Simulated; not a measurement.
A set of 12 reactions (silylene extrusion), with CCSD(T)/CBS values in kJ/mol:

```json
{"reaction": "`BN(C)[SiH2]S` → `BNC` + `[SiH]S`", "ΔE": "200.8"}
{"reaction": "`C[SiH](F)[SiH2]N` → `N[SiH2]F` + `C[SiH]`", "ΔE": "197.8"}
{"reaction": "`O[SiH2][AlH2]` → `[AlH3]` + `O[SiH]`", "ΔE": "176.2"}
{"reaction": "`CB(N)[SiH2]Cl` → `CB(N)Cl` + `[SiH2]`", "ΔE": "223.4"}
{"reaction": "`O[SiH](O)C[SiH](F)F` → `C[SiH](F)F` + `O[Si]O`", "ΔE": "149.2"}
{"reaction": "`CO[SiH2][AlH][CH3]` → `[CH3][AlH2]` + `CO[SiH]`", "ΔE": "170.6"}
{"reaction": "`NCC[SiH2]F` → `CCN` + `F[SiH]`", "ΔE": "203.0"}
{"reaction": "`C[SiH2][SiH]([AlH2])Cl` → `C[SiH]([AlH2])Cl` + `[SiH2]`", "ΔE": "239.6"}
{"reaction": "`O[SiH2][AlH][Cl]` → `[AlH2][Cl]` + `O[SiH]`", "ΔE": "177.7"}
{"reaction": "`C[SiH](F)[SiH2]N` → `C[SiH2]N` + `F[SiH]`", "ΔE": "193.0"}
{"reaction": "`B[SiH](Cl)BN` → `BBN` + `[SiH]Cl`", "ΔE": "197.8"}
{"reaction": "`B[SiH](C)S` → `BS` + `C[SiH]`", "ΔE": "171.8"}
```

Calculated with an electronic-structure code (gas phase, PBE0-D4/def2-TZVP geometries, no zero-point term in ΔE). CCSD(T)/CBS is the MP2 limit (def2-TZVPP, def2-QZVPP) plus CCSD(T) − MP2 in def2-TZVPP, frozen cores. This one scheme is used for every species. Functionals use def2-TZVPP. Each species was taken in one conformer, which may not be the lowest.

Give the mean, mean absolute and largest difference (level minus CCSD(T)/CBS, kJ/mol) for: PBE-D4, r2SCAN-D4, PBE0-D4, ωB97X-V, ωB97M-V, B2PLYP, MP2/def2-TZVPP, SCS-MP2/def2-TZVPP, CCSD/def2-TZVPP, CCSD(T)/def2-TZVPP, HF/def2-QZVPP, SCS-MP2/def2-QZVPP, HF/CBS(def2), MP2/CBS(def2). (Best estimate.)

Computed: 
```csv
level,mean,mean absolute,largest
PBE-D4,3.1,9.1,-17.8
r2SCAN-D4,16.8,16.8,24.6
PBE0-D4,13.5,13.8,20.8
ωB97X-V,9.1,9.1,13.3
ωB97M-V,-9.9,9.9,-14.2
B2PLYP,-10.7,10.7,-15.6
MP2/def2-TZVPP,7.0,7.0,15.1
SCS-MP2/def2-TZVPP,-3.7,4.6,-6.6
CCSD/def2-TZVPP,-9.4,9.4,-14.4
CCSD(T)/def2-TZVPP,-6.4,6.4,-9.8
HF/def2-QZVPP,-18.8,18.8,-29.9
SCS-MP2/def2-QZVPP,0.3,2.6,8.1
HF/CBS(def2),-18.8,18.8,-29.9
MP2/CBS(def2),13.4,13.4,19.8
```

The largest T1 diagnostic in the set is 0.016, for `[SiH]S` (customary mark 0.02).

CCSD(T)/CBS is a level of theory with its own doubt, and the functionals carry their triple-zeta basis error, so these figures describe this set and don't rank the functionals.

Wall-clock times of runs on species here (3 to 14 atoms): PBE-D4/def2-TZVPP single point (31 runs), 0.3 to 7 s each on 2 to 4 threads, plus one NVIDIA H100 GPU for one of the runs; B97M-V/def2-TZVPP single point (26 runs), 0.65 to 23 s each on 2 to 4 threads; CCSD(T)/def2-QZVPP single point (12 runs), 2.1 s to 6.2 min each on 2 to 4 threads, plus one NVIDIA H100 GPU for one of the runs; PBE0-D4/def2-TZVP vibrational analysis (26 runs), 0.9 s to 5.8 min each on 2 to 4 threads. They ran on various AMD EPYC, Arm Neoverse and Intel Xeon processors (where recorded). Some hosts and some GPUs were shared, so the times are rough. The program was a development build.
